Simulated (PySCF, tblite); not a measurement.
Isomers of C5H11NO2Si. Computed values, GFN2-xTB/tblite, gas phase, harmonic and unscaled. Against measured fundamentals such values can be off by several per cent, at times by over 20. Modes of hydrogen on silicon can be 10 to 20 % off. One conformer each.

Electronic energies: PBE0/pcSseg-1 single points on the GFN2-xTB geometries (PySCF, gas phase).

```tsv
SMILES	electronic energy, lowest = 0 (kcal/mol)
NCC[Si@@H]1CCC(=O)O1	11.3
COC[SiH2]O[C@H](C)C#N	60.7
C/C(=N\[SiH3])[C@H](C)OC=O	50.3
C=CO[Si@@H](O)[C@@H]1CCN1	39.0
C=C[C@@H]1CCO[Si@H](N)O1	0.0
```

Q: How do GFN2-xTB zero-point energies change the relative energies?

A: 
| SMILES | ZPE (kcal/mol) | of it from modes above 1550 cm⁻¹ | electronic (kcal/mol) | with ZPE, lowest = 0 (kcal/mol) | lowest mode (cm⁻¹) | rings |
| --- | --- | --- | --- | --- | --- | --- |
| C=C[C@@H]1CCO[Si@H](N)O1 | 99.0 | 50.1 | 0.0 | 0.0 | 50 | 1 |
| NCC[Si@@H]1CCC(=O)O1 | 99.7 | 51.7 | 11.3 | 11.9 | 33 | 1 |
| C=CO[Si@@H](O)[C@@H]1CCN1 | 98.3 | 50.2 | 39.0 | 38.3 | 30 | 1 |
| C/C(=N\[SiH3])[C@H](C)OC=O | 94.0 | 49.0 | 50.3 | 45.2 | 10 | 0 |
| COC[SiH2]O[C@H](C)C#N | 95.6 | 48.1 | 60.7 | 57.3 | 38 | 0 |

The zero-point energies span 5.7 kcal/mol, from `C/C(=N\[SiH3])[C@H](C)OC=O` to `NCC[Si@@H]1CCC(=O)O1`. The order is unchanged.

Q: And how do the electronic energies of GFN2-xTB itself compare?

A: `C=C[C@@H]1CCO[Si@H](N)O1` 0.0; `NCC[Si@@H]1CCC(=O)O1` 29.5; `C=CO[Si@@H](O)[C@@H]1CCN1` 31.8; `C/C(=N\[SiH3])[C@H](C)OC=O` 44.8; `COC[SiH2]O[C@H](C)C#N` 58.2 kcal/mol, lowest = 0. Against the energies above, taken from the same isomer `C=C[C@@H]1CCO[Si@H](N)O1`, the largest difference is 18.2 kcal/mol.

Q: What do entropy and thermal enthalpy add at 298.15 K and 1 bar (rigid rotor, harmonic oscillator, one conformer each)?

A: 
```csv
SMILES,point group,symmetry number,S (cal/(mol K)),H − H(0) (kcal/mol),ZPE + H − H(0) − TS (kcal/mol)
C=C[C@@H]1CCO[Si@H](N)O1,C1,1,101.5,7.35,76.1
NCC[Si@@H]1CCC(=O)O1,C1,1,102.7,7.24,76.3
C=CO[Si@@H](O)[C@@H]1CCN1,C1,1,106.8,7.65,74.1
COC[SiH2]O[C@H](C)C#N,C1,1,109.7,8.27,71.2
```

Not tabulated: `C/C(=N\[SiH3])[C@H](C)OC=O` (lowest mode only 10 cm⁻¹).

Wall times with 20 atoms in the input: PBE0/pcSseg-1 NMR shielding in PySCF (5 runs), 36 to 92 s each. They ran on one thread of various Arm Neoverse and Intel Xeon processors. The hosts were shared with other jobs, which can slow a run.
